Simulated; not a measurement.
Values are calculated unless marked as measured or tabulated.
Se3+, configuration [Ar] 3d10 4p1 4f2 (not the ground configuration).

Level of theory: Dirac Kohn-Sham, LDA (Slater exchange, Perdew-Wang correlation), spin-unpolarised, spherical densities, point nucleus; open shells fill j = l - 1/2 first (a radial shooting solver on a logarithmic mesh with Libxc functionals).

Energy parts (eV):
total: -65890.963
kinetic: 67449.761
electron-nucleus: -157613.790
Hartree: 26532.509
exchange-correlation: -2259.444

Orbitals (lengths in bohr, moments of r in powers of bohr; r(max) is where P^2 peaks):
orbital,occ.,eigenvalue (eV),<r^4>,r(max),<r>
1s1/2,2,-12535.22,0.00001771,0.02884,0.04414
2s1/2,2,-1658.185,0.003562,0.1648,0.1960
2p1/2,2,-1494.752,0.002460,0.1296,0.1686
2p3/2,4,-1453.049,0.002649,0.1327,0.1724
3s1/2,2,-265.9350,0.2289,0.5026,0.5738
3p1/2,2,-209.9199,0.2660,0.4942,0.5809
3p3/2,4,-204.0005,0.2851,0.5029,0.5914
3d3/2,4,-106.8139,0.4752,0.4483,0.6167
3d5/2,6,-105.8977,0.4869,0.4510,0.6207
4p1/2,1,-46.8959,17.69,1.533,1.733
4p3/2,0,-46.1516,18.62,1.556,1.756
4f5/2,2,-13.5846,337.9,3.140,3.600
4f7/2,0,-13.5836,338.1,3.140,3.600

The highest occupied level is 4f5/2 at -13.585 eV. The configuration is held as typed, so some empty levels lie below it. Summed over all electrons, <r^2> = 41.06 bohr^2, which gives a Langevin (diamagnetic) susceptibility term of -32.5 x 10^-6 cm^3/mol.

Cost: the run behind this took 0.09 s on one thread (processor not recorded).
